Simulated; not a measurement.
Problem. Species: Fr I. Configuration: [Rn] 7s1 (the NIST ground configuration). All-electron calculation, Dirac Kohn-Sham, PBE, spin-unpolarised, spherical densities, finite nucleus; Fermi nuclear charge, rms radius 5.6951 fm. Program: a radial shooting solver on a logarithmic mesh with Libxc functionals. Some entries of the table are withheld. Estimate them.

orbital  occ.  eigenvalue (eV)  r(max) (bohr)
1s1/2       2        -101100.6       0.008954
2s1/2       2        -18478.08        0.05277
2p1/2       2              (1)        0.03816
2p3/2       4              (2)        0.04646
3s1/2       2              (3)         0.1486
3p1/2       2        -4245.213            (4)
3p3/2       4        -3585.218            (5)
3d3/2       4        -3076.727         0.1195
3d5/2       6        -2939.173         0.1239
4s1/2       2        -1102.156         0.3322
4p1/2       2        -963.6358         0.3288
4p3/2       4        -796.6848         0.3617
4d3/2       4        -572.0171         0.3509
4d5/2       6        -540.9490         0.3606
4f5/2       6        -247.2781         0.3122
4f7/2       8        -239.6592         0.3165
5s1/2       2        -220.4990         0.7053
5p1/2       2        -169.5830         0.7314
5p3/2       4        -133.8324         0.8045
5d3/2       4         -60.2166            (6)
5d5/2       6         -55.2539            (7)
6s1/2       2         -28.2167          1.583
6p1/2       2         -15.5568          1.780
6p3/2       4         -11.0094          2.008
7s1/2       1          -2.1702          4.611

Solution. 
(1) 2p1/2 eigenvalue (eV): -17796.67
(2) 2p3/2 eigenvalue (eV): -14887.92
(3) 3s1/2 eigenvalue (eV): -4557.117
(4) 3p1/2 r(max) (bohr): 0.1380
(5) 3p3/2 r(max) (bohr): 0.1546
(6) 5d3/2 r(max) (bohr): 0.8934
(7) 5d5/2 r(max) (bohr): 0.9193

Time and hardware: the run behind this took 0.24 s on one thread (processor not recorded).
